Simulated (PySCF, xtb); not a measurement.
C2H10O2Si2, SMILES CO[Si@@](C)(O)[SiH3]. One conformer was computed; it need not be the lowest.

Harmonic wavenumbers (cm⁻¹) from GFN2-xTB (xtb) at its own minimum, in rising order: 13, 72, 93, 102, 116, 123, 164, 203, 242, 249, 322, 451, 456, 465, 681, 738, 777, 796, 800, 809, 817, 842, 904, 1137, 1140, 1154, 1378, 1420, 1485, 1489, 1492, 1499, 2166, 2219, 2238, 2939, 2952, 2989, 3008, 3029, 3047, 3643.

Question: What does PySCF 2.14.0 with TPSSh-D3(BJ)/def2-SVP give at its own minimum? (Estimate from the structure and the level; the computed values follow.)

Answer: 45, 82, 89, 120, 128, 151, 163, 180, 249, 251, 329, 427, 511, 512, 661, 741, 755, 784, 839, 890, 930, 952, 954, 1144, 1179, 1211, 1280, 1446, 1450, 1489, 1495, 1498, 2222, 2237, 2249, 2988, 3021, 3055, 3109, 3110, 3121, 3818. Paired by order, the mean absolute difference is 40 cm⁻¹ and the zero-point energies are 72.4 and 74.1 kcal/mol.
